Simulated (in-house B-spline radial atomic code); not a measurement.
Ionisation energies along the 6-electron series, configuration [He] 2s2 2p2, as differences of self-consistent energies. NIST's values go from ground level to ground level; the uncertainty of those that are theory runs from under 0.1 % in few-electron ions to several per cent in heavy many-electron ones. Computed with a B-spline radial code for spherical atoms: non-relativistic Hartree-Fock, average of the configuration, point nuclei.

This level leaves out relativity, spin-orbit splitting included, which matters for heavy ions.

```
  ion  configuration after  ionisation energy (eV)  IE/(q+1)² (eV)  -ε less Coulomb ΔSCF (eV)  tabulated value (eV)  computed minus tabulated (eV)
Ho61+         [He] 2s2 2p1                 13596.6          3.5371                     1.1559                 14639                          -1042
Er62+         [He] 2s2 2p1                 14030.3           3.535                      1.156                 15146                          -1116
Tm63+         [He] 2s2 2p1                 14470.7          3.5329                     1.1561                 15663                          -1192
Yb64+         [He] 2s2 2p1                 14918.0          3.5309                     1.1561                 16191                          -1273
Lu65+         [He] 2s2 2p1                 15372.1          3.5289                     1.1562                 16730                          -1358
Hf66+         [He] 2s2 2p1                       ?               ?                          ?                     ?                              ?
Ta67+         [He] 2s2 2p1                 16300.6          3.5252                     1.1564                 17840                          -1539
 W68+         [He] 2s2 2p1                 16775.1          3.5234                     1.1565                 18476                          -1701
Re69+         [He] 2s2 2p1                       ?               ?                          ?                     ?                              ?
Os70+         [He] 2s2 2p1                 17744.5            3.52                     1.1566                 19600                          -1856
Ir71+         [He] 2s2 2p1                 18239.4          3.5184                     1.1567                 20210                          -1971
Pt72+         [He] 2s2 2p1                 18741.1          3.5168                     1.1568                 20840                          -2099
Au73+         [He] 2s2 2p1                 19249.6          3.5153                     1.1569                 21470                          -2220
Hg74+         [He] 2s2 2p1                       ?               ?                          ?                     ?                              ?
Tl75+         [He] 2s2 2p1                 20287.0          3.5123                      1.157                 22780                          -2493
Pb76+         [He] 2s2 2p1                 20815.9          3.5109                     1.1571                 23460                          -2644
Bi77+         [He] 2s2 2p1                 21351.6          3.5095                     1.1571                 24150                          -2798
Po78+         [He] 2s2 2p1                 21894.1          3.5081                     1.1572                 24860                          -2966
```

Question: Fill in the row of Hf66+.

Answer: ionisation energy (eV): 15833.0; IE/(q+1)² (eV): 3.5271; -ε less Coulomb ΔSCF (eV): 1.1563; tabulated value (eV): 17280; computed minus tabulated (eV): -1447.

Question: Fill in the row of Re69+.

Answer: ionisation energy (eV): 17256.4; IE/(q+1)² (eV): 3.5217; -ε less Coulomb ΔSCF (eV): 1.1566; tabulated value (eV): 19000; computed minus tabulated (eV): -1744.

Question: Fill in the row of Hg74+.

Answer: ionisation energy (eV): 19764.9; IE/(q+1)² (eV): 3.5138; -ε less Coulomb ΔSCF (eV): 1.1569; tabulated value (eV): 22120; computed minus tabulated (eV): -2355.

Timing: 36 timed runs behind this took 0.02 to 0.04 s of wall time each (median 0.03 s), on one thread (processor not recorded).
